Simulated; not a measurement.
Si+, configuration [He] 2s2 2p5.5 3s2 3p1 4s0.5 (fractional occupations, a model configuration).

Calculated with a radial shooting solver on a logarithmic mesh with Libxc functionals: Dirac Kohn-Sham, HCTH/407, spin-unpolarised, spherical densities, point nucleus; open shells fill j = l - 1/2 first.

Energy parts (hartree):
| part | energy |
|---|---|
| total | -287.74605 |
| kinetic | 288.45698 |
| electron-nucleus | -678.36954 |
| Hartree | 122.24616 |
| exchange-correlation | -20.07966 |

Orbitals (lengths in bohr, moments of r in powers of bohr; r(90%) holds 90 % of the orbital's charge):
| orbital | occ. | eigenvalue (hartree) | r(90%) |
|---|---|---|---|
| 1s1/2 | 2 | -66.60125 | 0.199 |
| 2s1/2 | 2 | -5.98399 | 0.876 |
| 2p1/2 | 2 | -4.40686 | 0.871 |
| 2p3/2 | 3.5 | -4.38197 | 0.874 |
| 3s1/2 | 2 | -0.84206 | 2.89 |
| 3p1/2 | 1 | -0.54713 | 3.43 |
| 3p3/2 | 0 | -0.54526 | 3.44 |
| 4s1/2 | 0.5 | -0.21529 | 7.75 |
| 3d3/2 | 0 | -0.19602 | 5.96 |
| 3d5/2 | 0 | -0.19598 | 5.96 |
| 4p1/2 | 0 | -0.15690 | 9.10 |
| 4p3/2 | 0 | -0.15663 | 9.11 |

The highest occupied level is 4s1/2 at -5.858 eV. The configuration is held as typed, so some empty levels lie below it. Summed over all electrons, <r^2> = 33.00 bohr^2, which gives a Langevin (diamagnetic) susceptibility term of -26.1 x 10^-6 cm^3/mol.

Time and hardware: the calculation behind this took 0.09 s (wall time) on one thread (processor not recorded).
